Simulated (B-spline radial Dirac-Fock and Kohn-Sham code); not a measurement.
**Widths and yields of inner-shell holes in Np³⁺**

System: Np³⁺ in the configuration 1s2 2s2 2p6 3s2 3p6 3d10 4s2 4p6 4d10 4f14 5s2 5p6 5d10 5f4 6s2 6p6.

Input of the calculation (task.json; shells as n, l, electrons):

```json
{"items": [{
  "Z": 93,
  "q": 3,
  "cfg": [[1, 0, 2], [2, 0, 2], [2, 1, 6], [3, 0, 2], [3, 1, 6], [3, 2, 10], [4, 0, 2], [4, 1, 6], [4, 2, 10], [4, 3, 14], [5, 0, 2], [5, 1, 6], [5, 2, 10], [5, 3, 4], [6, 0, 2], [6, 1, 6]],
  "A": 237,
  "rrms": 5.7436,
  "do": ["binding", "quiet", "decay"],
  "holes": ["K", "L1", "L2", "L3", "M1", "M2", "M3", "M4", "M5", "N1", "N2", "N3", "N4", "N5", "N6", "N7"]
}]}
```

Run with: `python xray_run.py task.json out`

Method: a relativistic independent-particle model: LDA orbitals of the hole state, radiative multipoles to third order, Auger rates from the Coulomb interaction with a continuum orbital, Dirac-Fock energies. Computed with a radial atomic solver.

Partial widths are in eV. Coster-Kronig decay leaves a hole in the same principal shell; its rates are the weakest part of the model, often 1.5 to 2.5 times too large and more for N holes. Holes without an open Auger channel, or with an unreliable SCF state, are not listed.

```csv
hole,radiative,Auger,Coster-Kronig,total,fluorescence yield,lifetime (fs)
K (1s),94.9,2.09,0,97.0,0.978,0.00679
L1 (2s),2.60,2.26,11.6,16.4,0.158,0.0401
L2 (2p1/2),4.47,3.12,1.17,8.76,0.510,0.0751
L3 (2p3/2),3.76,4.64,0,8.40,0.448,0.0783
M1 (3s),0.123,1.66,17.8,19.6,0.00630,0.0336
M2 (3p1/2),0.134,1.77,13.1,15.0,0.00893,0.0439
M3 (3p3/2),0.149,2.49,8.34,11.0,0.0136,0.0600
M4 (3d3/2),0.194,3.40,0.285,3.87,0.0500,0.170
M5 (3d5/2),0.179,3.64,0,3.82,0.0470,0.172
N1 (4s),0.00724,0.450,14.2,14.7,0.000494,0.0449
N2 (4p1/2),0.00900,0.488,12.3,12.7,0.000706,0.0516
N3 (4p3/2),0.00632,0.552,8.18,8.74,0.000724,0.0753
N4 (4d3/2),0.00434,0.666,5.63,6.30,0.000690,0.105
N5 (4d5/2),0.00335,0.762,5.26,6.03,0.000556,0.109
N6 (4f5/2),0.000134,0.287,0,0.287,0.000466,2.29
N7 (4f7/2),0.000121,0.339,0,0.339,0.000357,1.94
```
